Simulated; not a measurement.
Reaction (formal exchange of groups at the Sb–Si bond): `[OH][SbH][SiH3]` + `OC(O)F` → `[OH][SbH][OH]` + `OC(F)[SiH3]`

Isolated molecules relaxed with PBE0-D4/def2-TZVP; ΔE leaves out vibrations. CCSD(T)/CBS adds triple-zeta CCSD(T) − MP2 to the extrapolated MP2 energy (def2 sets, frozen cores). DFT in def2-TZVPP. HSE06 is defined as in plane-wave codes. Elements past krypton have def2 core potentials. For Sb outer-core shells are correlated without core-valence functions, which leaves a few kJ/mol of doubt a bond. One conformer a species, not always the lowest.

```json
{"level": "r2SCAN-D4", "ΔE (kJ/mol)": "10.7", "difference from CCSD(T)/CBS": "8.0"}
{"level": "HSE06-D4", "ΔE (kJ/mol)": "22.7", "difference from CCSD(T)/CBS": "20.0"}
{"level": "BHLYP-D4", "ΔE (kJ/mol)": "14.5", "difference from CCSD(T)/CBS": "11.8"}
{"level": "PBE", "ΔE (kJ/mol)": "10.7", "difference from CCSD(T)/CBS": "8.0"}
{"level": "BLYP", "ΔE (kJ/mol)": "-7.3", "difference from CCSD(T)/CBS": "-10.0"}
{"level": "PBE0", "ΔE (kJ/mol)": "21.4", "difference from CCSD(T)/CBS": "18.7"}
{"level": "LC-ωPBE", "ΔE (kJ/mol)": "11.0", "difference from CCSD(T)/CBS": "8.3"}
{"level": "CCSD(T)/def2-TZVPP", "ΔE (kJ/mol)": "11.2", "difference from CCSD(T)/CBS": "8.5"}
{"level": "MP2/def2-QZVPP", "ΔE (kJ/mol)": "0.0", "difference from CCSD(T)/CBS": "-2.7"}
{"level": "HF/CBS(def2)", "ΔE (kJ/mol)": "15.6", "difference from CCSD(T)/CBS": "12.9"}
{"level": "CCSD(T)/CBS", "ΔE (kJ/mol)": "2.7", "difference from CCSD(T)/CBS": "0"}
```

Largest T1 diagnostic among the species: 0.015.

From BLYP to BHLYP (50 % exact exchange), in def2-TZVPP and without D4, ΔE moves by +18.9 kJ/mol. At CCSD(T), def2-SVP lies +43.3 kJ/mol from the extrapolated value and def2-TZVPP +8.5 kJ/mol.

CCSD(T)/CBS has its own doubt, a few kJ/mol and more with outer-core shells, so smaller differences from it don't rank the levels.

Wall-clock times of runs on species here (6 to 9 atoms): LC-wPBE/def2-TZVPP single point (4 runs), 1.7 to 3.7 s each; BHLYP-D4/def2-TZVPP single point (4 runs), 1.9 to 3.8 s each; CCSD(T)/def2-SVP single point (4 runs), 2 to 3.9 s each; MP2/def2-QZVPP single point (4 runs), 8.5 to 22 s each; PBE0-D4/def2-TZVP relaxation (4 runs), 14 to 28 s each; PBE0-D4/def2-TZVP vibrational analysis (4 runs), 51 s to 2.2 min each. They ran on 2 threads of Arm Neoverse V1 or Arm Neoverse V2. The hosts were shared, and the program was a development build.
